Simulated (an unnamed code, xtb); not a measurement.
PBE against PBE0 for Ge(CH3)3(OH), multiplicity 1. Each level is taken at its own relaxed geometries (xtb for GFN2-xTB; the unnamed code for the rest; where no basis is named, def2-TZVP; DFT functionals carry a dispersion term only where D3 is named).

The structure compared is the lowest at PBE0 among those that both levels reach and that pass the checks made (modes over 15 cm⁻¹, clear bonding, no singlet with degenerate open orbitals and, where defined, T1 under 0.022 for singlets or 0.03 for open shells and <S²> within 0.1 of the pure value). Its geometry at PBE0:

```xyz
15

Ge     0.1616    -0.0460     0.1941
O      1.2018    -0.1381     1.6562
H      1.0787     0.6053     2.2492
C      0.6009     1.5856    -0.7884
H      0.0225     1.6468    -1.7130
H      0.3774     2.4704    -0.1888
H      1.6624     1.5978    -1.0411
C     -1.7112    -0.0402     0.7535
H     -2.3733    -0.0402    -0.1152
H     -1.9264    -0.9252     1.3544
H     -1.9341     0.8465     1.3505
C      0.6380    -1.6547    -0.7871
H      0.4329    -2.5368    -0.1787
H      0.0672    -1.7292    -1.7147
H      1.7013    -1.6421    -1.0308
```
Charge 0, spin multiplicity 1.

```tsv
quantity	GFN2-xTB	PBE	PBE0	PBE − PBE0
Cs saddle (mode on H atoms) above the Cs minimum (kcal/mol)	0.4	0.5	0.6	-0.1
mean C–Ge bond (Å)	1.990	1.968	1.951	+0.017
mean C–H bond (Å)	1.086	1.098	1.092	+0.007
mean O–Ge bond (Å)	1.771	1.822	1.797	+0.025
mean O–H bond (Å)	0.954	0.971	0.959	+0.012
highest mode (cm⁻¹)	3667	3735	3905	-170
harmonic zero-point energy (kcal/mol)	75.19	74.96	77.23	-2.27
```

Energy differences are electronic, without zero-point terms. The ab initio and DFT runs are restricted. Only some starts were tried; other isomers or loose complexes may lie lower. Modes are matched by rank, not by symmetry. 

PBE0 is itself an approximate functional, so these are differences between two approximations. Differences are taken before rounding.
Bonds are judged by distance (1.2 times the sum of covalent radii, 1.32 for bridging hydrogen, 1.5 where pieces are held stiffly; atoms across a flat four-ring of two O, N, S or halogen bridges, and doubly bridged s-block atoms, are not joined).
